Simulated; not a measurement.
## Nudged elastic band run: C2H7ClSSi2

Input file:

```yaml
crystal:
  periodic: [false, false, false]
  atoms:
    - { symbol: C, position_ang: [-2.386363, -0.066161, -0.940174] }
    - { symbol: S, position_ang: [-1.185011, 1.16432, -0.314967] }
    - { symbol: Si, position_ang: [0.214305, -0.127425, 0.600498] }
    - { symbol: Si, position_ang: [2.516491, -0.576311, -0.42876] }
    - { symbol: C, position_ang: [1.873763, 0.552302, 1.050464] }
    - { symbol: Cl, position_ang: [2.459491, 0.101139, 2.68111] }
    - { symbol: H, position_ang: [-1.9541, -0.664892, -1.74491] }
    - { symbol: H, position_ang: [-3.230214, 0.502763, -1.336482] }
    - { symbol: H, position_ang: [-2.748277, -0.716066, -0.139775] }
    - { symbol: H, position_ang: [-0.388582, -1.082107, 1.560859] }
    - { symbol: H, position_ang: [0.841521, -1.195255, -0.439941] }
    - { symbol: H, position_ang: [1.989792, 0.452258, -1.428262] }
    - { symbol: H, position_ang: [2.017584, 1.620736, 0.895242] }
basis:
  gaussian: { orbitals: "6-31G*" }
hamiltonian:
  xc: pbe0
neb:
  order_check: false
  images: 9
  f_tol: 0.03
  max_iterations: 27
  final_atoms:
    - { symbol: C, position_ang: [-2.04751173, -0.08792993, -1.63455492] }
    - { symbol: S, position_ang: [-1.98181189, 0.01304629, 0.02887062] }
    - { symbol: Si, position_ang: [0.1071053, -0.34234215, 1.15386851] }
    - { symbol: Si, position_ang: [1.98497692, -0.71081318, -0.50447825] }
    - { symbol: C, position_ang: [1.64721968, 0.66493406, 0.85701004] }
    - { symbol: Cl, position_ang: [2.81687754, 0.74380797, 2.20904403] }
    - { symbol: H, position_ang: [-1.34129746, 0.47545935, -2.23677684] }
    - { symbol: H, position_ang: [-1.96529331, 1.33800878, 0.2756297] }
    - { symbol: H, position_ang: [-2.30960143, -1.0851269, -1.97208025] }
    - { symbol: H, position_ang: [0.06503557, -1.03066983, 2.47759489] }
    - { symbol: H, position_ang: [0.66959197, -1.58635846, 0.28051254] }
    - { symbol: H, position_ang: [0.87324867, -0.09108605, -1.36963476] }
    - { symbol: H, position_ang: [1.50186016, 1.66437105, 0.44989668] }
  initial_path:
    images:
      - { positions_ang: [[-2.386363, -0.066161, -0.940174], [-1.185011, 1.16432, -0.314967], [0.214305, -0.127425, 0.600498], [2.516491, -0.576311, -0.42876], [1.873763, 0.552302, 1.050464], [2.459491, 0.101139, 2.68111], [-1.9541, -0.664892, -1.74491], [-3.230214, 0.502763, -1.336482], [-2.748277, -0.716066, -0.139775], [-0.388582, -1.082107, 1.560859], [0.841521, -1.195255, -0.439941], [1.989792, 0.452258, -1.428262], [2.017584, 1.620736, 0.895242]] }
      - { positions_ang: [[-2.33621046, -0.08927693, -0.95868472], [-1.2509577, 1.16503144, -0.25265157], [0.13980193, -0.07770953, 0.73589837], [2.41780225, -0.534511, -0.4392698], [1.81106403, 0.55206934, 1.03045621], [2.49976338, 0.13996714, 2.61274896], [-1.8382261, -0.65380356, -1.72282079], [-3.11219846, 0.68031297, -1.30982538], [-2.73571393, -0.74935561, -0.19047304], [-0.41652528, -1.12603488, 1.53575342], [1.0630452, -1.32904206, -0.41232061], [1.84225384, 0.36224779, -1.4844483], [1.93650129, 1.62540589, 0.87053923]] }
      - { positions_ang: [[-2.28605792, -0.11239286, -0.97719544], [-1.31690441, 1.16574288, -0.19033613], [0.06529887, -0.02799407, 0.87129874], [2.31911351, -0.49271099, -0.44977959], [1.74836507, 0.55183668, 1.01044843], [2.54003575, 0.17879528, 2.54438792], [-1.7223522, -0.64271511, -1.70073158], [-2.99418292, 0.85786294, -1.28316876], [-2.72315086, -0.78264522, -0.24117107], [-0.44446857, -1.16996276, 1.51064785], [1.28456941, -1.46282912, -0.38470022], [1.69471568, 0.27223758, -1.5406346], [1.85541859, 1.63007578, 0.84583646]] }
      - { positions_ang: [[-2.23590537, -0.13550879, -0.99570616], [-1.38285111, 1.16645432, -0.1280207], [-0.0092042, 0.0217214, 1.00669912], [2.22042476, -0.45091099, -0.46028939], [1.6856661, 0.55160401, 0.99044064], [2.58030813, 0.21762342, 2.47602688], [-1.6064783, -0.63162667, -1.67864237], [-2.87616738, 1.0354129, -1.25651213], [-2.71058779, -0.81593483, -0.29186911], [-0.47241185, -1.21389064, 1.48554227], [1.50609361, -1.59661618, -0.35707983], [1.54717753, 0.18222737, -1.59682091], [1.77433588, 1.63474567, 0.82113369]] }
      - { positions_ang: [[-2.18575283, -0.15862471, -1.01421688], [-1.44879781, 1.16716576, -0.06570526], [-0.08370727, 0.07143686, 1.14209949], [2.12173601, -0.40911098, -0.47079919], [1.62296713, 0.55137135, 0.97043286], [2.62058051, 0.25645156, 2.40766584], [-1.4906044, -0.62053822, -1.65655316], [-2.75815184, 1.21296287, -1.22985551], [-2.69802473, -0.84922445, -0.34256715], [-0.50035513, -1.25781852, 1.4604367], [1.72761781, -1.73040324, -0.32945944], [1.39963937, 0.09221716, -1.65300721], [1.69325317, 1.63941556, 0.79643092]] }
      - { positions_ang: [[-2.13560029, -0.18174064, -1.0327276], [-1.51474451, 1.1678772, -0.00338983], [-0.15821033, 0.12115233, 1.27749986], [2.02304726, -0.36731098, -0.48130898], [1.56026817, 0.55113869, 0.95042507], [2.66085288, 0.2952797, 2.3393048], [-1.37473049, -0.60944978, -1.63446394], [-2.6401363, 1.39051284, -1.20319889], [-2.68546166, -0.88251406, -0.39326518], [-0.52829841, -1.3017464, 1.43533112], [1.94914201, -1.8641903, -0.30183905], [1.25210121, 0.00220695, -1.70919351], [1.61217046, 1.64408545, 0.77172815]] }
      - { positions_ang: [[-2.11798258, -0.1629785, -1.15309307], [-1.60815799, 0.93691101, 0.00306226], [-0.10514721, 0.02845343, 1.25277359], [2.0154332, -0.43601142, -0.48594284], [1.57765847, 0.57389777, 0.93174206], [2.69205782, 0.38498536, 2.31325265], [-1.36804389, -0.39246795, -1.75492652], [-2.5051677, 1.38001203, -0.90743317], [-2.61028961, -0.92303663, -0.7090282], [-0.40963162, -1.24753109, 1.64378388], [1.69323201, -1.80862393, -0.18536873], [1.1763307, -0.01645165, -1.64128176], [1.5901084, 1.64814257, 0.70736185]] }
      - { positions_ang: [[-2.10036486, -0.14421636, -1.27345853], [-1.70157147, 0.70594483, 0.00951435], [-0.05208408, -0.06424547, 1.22804732], [2.00781913, -0.50471186, -0.49057669], [1.59504877, 0.59665684, 0.91305906], [2.72326275, 0.47469101, 2.28720049], [-1.36135728, -0.17548613, -1.8753891], [-2.37019911, 1.36951122, -0.61166745], [-2.53511756, -0.96355919, -1.02479121], [-0.29096482, -1.19331577, 1.85223663], [1.437322, -1.75305756, -0.06889842], [1.10056019, -0.03511025, -1.57337001], [1.56804634, 1.65219969, 0.64299556]] }
      - { positions_ang: [[-2.08274715, -0.12545421, -1.39382399], [-1.79498494, 0.47497865, 0.01596644], [0.00097905, -0.15694436, 1.20332105], [2.00020506, -0.5734123, -0.49521054], [1.61243907, 0.61941592, 0.89437605], [2.75446768, 0.56439667, 2.26114834], [-1.35467068, 0.0414957, -1.99585168], [-2.23523051, 1.35901041, -0.31590173], [-2.45994552, -1.00408176, -1.34055423], [-0.17229803, -1.13910046, 2.06068938], [1.18141199, -1.6974912, 0.0475719], [1.02478969, -0.05376885, -1.50545826], [1.54598428, 1.65625681, 0.57862927]] }
      - { positions_ang: [[-2.06512944, -0.10669207, -1.51418946], [-1.88839842, 0.24401247, 0.02241853], [0.05404218, -0.24964326, 1.17859478], [1.99259099, -0.64211274, -0.4998444], [1.62982938, 0.64217499, 0.87569304], [2.78567261, 0.65410232, 2.23509618], [-1.34798407, 0.25847752, -2.11631426], [-2.10026191, 1.3485096, -0.02013602], [-2.38477347, -1.04460433, -1.65631724], [-0.05363123, -1.08488514, 2.26914214], [0.92550198, -1.64192483, 0.16404222], [0.94901918, -0.07242745, -1.43754651], [1.52392222, 1.66031393, 0.51426298]] }
      - { positions_ang: [[-2.04751173, -0.08792993, -1.63455492], [-1.98181189, 0.01304629, 0.02887062], [0.1071053, -0.34234215, 1.15386851], [1.98497692, -0.71081318, -0.50447825], [1.64721968, 0.66493406, 0.85701004], [2.81687754, 0.74380797, 2.20904403], [-1.34129746, 0.47545935, -2.23677684], [-1.96529331, 1.33800878, 0.2756297], [-2.30960143, -1.0851269, -1.97208025], [0.06503557, -1.03066983, 2.47759489], [0.66959197, -1.58635846, 0.28051254], [0.87324867, -0.09108605, -1.36963476], [1.50186016, 1.66437105, 0.44989668]] }
```

Launched with:

```bash
$ dft run input.yaml --threads 2 --pin off --max-ram 3072MiB --backend cpu --events-out ev --progress --plain --runs-dir out
```

Output, in part (warnings, iteration lines):

```
NEB end point (image 0): max|allowed force component| = 1.168e-2 eV/Å (the criterion of neb.relax_end_points is 1.000e-2)
NEB end point (image 10): max|allowed force component| = 2.558e-2 eV/Å (the criterion of neb.relax_end_points is 1.000e-2)
NEB iter   1: max|band force component| = 1.814e1 eV/Å  barrier→ = 9.1960 eV  barrier← = 5.7268 eV  Δτ_max = 0.2000 Å  (316 SCF iters)
NEB iter   2: max|band force component| = 6.478e0 eV/Å  barrier→ = 6.1557 eV  barrier← = 2.6865 eV  Δτ_max = 0.2000 Å  (284 SCF iters)
NEB iter   3: max|band force component| = 4.079e0 eV/Å  barrier→ = 5.3020 eV  barrier← = 1.8328 eV  Δτ_max = 0.2000 Å  (281 SCF iters)
NEB iter   4: max|band force component| = 3.106e0 eV/Å  barrier→ = 4.8132 eV  barrier← = 1.3439 eV  Δτ_max = 0.2000 Å  (281 SCF iters)
NEB iter   5: max|band force component| = 2.193e0 eV/Å  barrier→ = 4.3764 eV  barrier← = 0.9072 eV  Δτ_max = 0.2000 Å  (278 SCF iters)
NEB iter   6: max|band force component| = 1.653e0 eV/Å  barrier→ = 4.7570 eV  barrier← = 1.2877 eV  Δτ_max = 0.2000 Å  (277 SCF iters)
NEB iter   7: max|band force component| = 1.212e0 eV/Å  barrier→ = 4.8222 eV  barrier← = 1.3529 eV  Δτ_max = 0.2000 Å  (275 SCF iters)
NEB iter   8: max|band force component| = 1.010e0 eV/Å  barrier→ = 5.1113 eV  barrier← = 1.6421 eV  Δτ_max = 0.2000 Å  (281 SCF iters)
NEB iter   9: max|band force component| = 3.740e0 eV/Å  barrier→ = 4.8245 eV  barrier← = 1.3552 eV  Δτ_max = 0.1008 Å  (280 SCF iters)
NEB iter  10: max|band force component| = 3.521e0 eV/Å  barrier→ = 4.2771 eV  barrier← = 0.8079 eV  Δτ_max = 0.1009 Å  (272 SCF iters)
NEB iter  11: max|band force component| = 2.224e0 eV/Å  barrier→ = 3.7469 eV  barrier← = 0.2776 eV  Δτ_max = 0.2000 Å  (273 SCF iters)
NEB iter  12: max|band force component| = 1.901e0 eV/Å  barrier→ = 3.7652 eV  barrier← = 0.2959 eV  Δτ_max = 0.2000 Å  (270 SCF iters)
NEB iter  13: max|band force component| = 7.745e-1 eV/Å  barrier→ = 4.0053 eV  barrier← = 0.5360 eV  Δτ_max = 0.2000 Å  (268 SCF iters)
NEB iter  14: max|band force component| = 6.922e-1 eV/Å  barrier→ = 3.7865 eV  barrier← = 0.3172 eV  CI = image 7  Δτ_max = 0.2000 Å  (272 SCF iters)
NEB iter  15: max|band force component| = 8.572e-1 eV/Å  barrier→ = 4.0087 eV  barrier← = 0.5394 eV  CI = image 7  Δτ_max = 0.1011 Å  (264 SCF iters)
NEB iter  16: max|band force component| = 4.113e-1 eV/Å  barrier→ = 3.9648 eV  barrier← = 0.4955 eV  CI = image 7  Δτ_max = 0.1986 Å  (269 SCF iters)
NEB iter  17: max|band force component| = 4.470e-1 eV/Å  barrier→ = 3.9219 eV  barrier← = 0.4526 eV  CI = image 7  Δτ_max = 0.2000 Å  (263 SCF iters)
NEB iter  18: max|band force component| = 7.447e-1 eV/Å  barrier→ = 3.9259 eV  barrier← = 0.4566 eV  CI = image 7  Δτ_max = 0.1000 Å  (264 SCF iters)
NEB iter  19: max|band force component| = 4.066e-1 eV/Å  barrier→ = 3.8932 eV  barrier← = 0.4240 eV  CI = image 7  Δτ_max = 0.1984 Å  (267 SCF iters)
NEB iter  20: max|band force component| = 5.440e-1 eV/Å  barrier→ = 3.8598 eV  barrier← = 0.3906 eV  CI = image 7  Δτ_max = 0.1005 Å  (268 SCF iters)
NEB iter  21: max|band force component| = 2.898e-1 eV/Å  barrier→ = 3.8496 eV  barrier← = 0.3804 eV  CI = image 7  Δτ_max = 0.1000 Å  (264 SCF iters)
NEB iter  22: max|band force component| = 2.139e-1 eV/Å  barrier→ = 3.8448 eV  barrier← = 0.3755 eV  CI = image 7  Δτ_max = 0.0962 Å  (262 SCF iters)
NEB iter  23: max|band force component| = 1.455e-1 eV/Å  barrier→ = 3.8387 eV  barrier← = 0.3695 eV  CI = image 7  Δτ_max = 0.0950 Å  (259 SCF iters)
NEB iter  24: max|band force component| = 9.344e-2 eV/Å  barrier→ = 3.8345 eV  barrier← = 0.3653 eV  CI = image 7  Δτ_max = 0.0888 Å  (260 SCF iters)
NEB iter  25: max|band force component| = 1.105e-1 eV/Å  barrier→ = 3.8314 eV  barrier← = 0.3621 eV  CI = image 7  Δτ_max = 0.0449 Å  (260 SCF iters)
NEB iter  26: max|band force component| = 1.345e-1 eV/Å  barrier→ = 3.8293 eV  barrier← = 0.3600 eV  CI = image 7  Δτ_max = 0.0224 Å  (257 SCF iters)
NEB iter  27: max|band force component| = 1.080e-1 eV/Å  barrier→ = 3.8282 eV  barrier← = 0.3589 eV  CI = image 7  Δτ_max = 0.0224 Å  (242 SCF iters)
Error: NEB band did not converge after 27 iterations: max|band force component| = 1.08e-1 eV/Å (threshold 3.0e-2); raise `neb.max_iterations` in a new run, which can start from the last band evaluated (`neb.initial_path`, with `crystal.atoms` and `neb.final_atoms` set to its first and last images), …
```

It did not converge within its limit. The band didn't meet its force threshold, so its energies are provisional: the largest band force was still 0.11 eV/Å, and over the last iterations the top stayed at 3.83 eV. Neighbouring images lie up to 2.0 Å apart, so the band is torn or far too coarse. Inner images lie below an end point, which means an intermediate or an end that isn't the lowest structure nearby. The orbitals stay closed-shell, which can raise the energy where a bond breaks towards radicals; this wasn't checked here.

Final band (atoms are numbered from 1 in the order of the input):

```json
{"image": "0", "path coordinate (Å)": "0.00", "energy (kJ/mol)": "0.0", "C1–H8 (Å)": "1.09", "S2–H8 (Å)": "2.38"}
{"image": "1", "path coordinate (Å)": "2.04", "energy (kJ/mol)": "2.4", "C1–H8 (Å)": "1.09", "S2–H8 (Å)": "2.38"}
{"image": "2", "path coordinate (Å)": "4.08", "energy (kJ/mol)": "1.4", "C1–H8 (Å)": "1.09", "S2–H8 (Å)": "2.36"}
{"image": "3", "path coordinate (Å)": "6.11", "energy (kJ/mol)": "-40.3", "C1–H8 (Å)": "1.09", "S2–H8 (Å)": "2.38"}
{"image": "4", "path coordinate (Å)": "8.15", "energy (kJ/mol)": "-43.5", "C1–H8 (Å)": "1.09", "S2–H8 (Å)": "2.38"}
{"image": "5", "path coordinate (Å)": "10.20", "energy (kJ/mol)": "-33.2", "C1–H8 (Å)": "1.09", "S2–H8 (Å)": "2.38"}
{"image": "6", "path coordinate (Å)": "12.24", "energy (kJ/mol)": "287.4", "C1–H8 (Å)": "2.45", "S2–H8 (Å)": "1.36"}
{"image": "7", "path coordinate (Å)": "14.27", "energy (kJ/mol)": "369.4", "C1–H8 (Å)": "2.40", "S2–H8 (Å)": "1.35"}
{"image": "8", "path coordinate (Å)": "15.74", "energy (kJ/mol)": "336.1", "C1–H8 (Å)": "2.41", "S2–H8 (Å)": "1.35"}
{"image": "9", "path coordinate (Å)": "17.21", "energy (kJ/mol)": "335.3", "C1–H8 (Å)": "2.39", "S2–H8 (Å)": "1.35"}
{"image": "10", "path coordinate (Å)": "18.68", "energy (kJ/mol)": "334.7", "C1–H8 (Å)": "2.39", "S2–H8 (Å)": "1.35"}
```

Time of the run: 20 min on 2 threads of Arm Neoverse V1, on a shared host, peak memory 0.33 GiB.
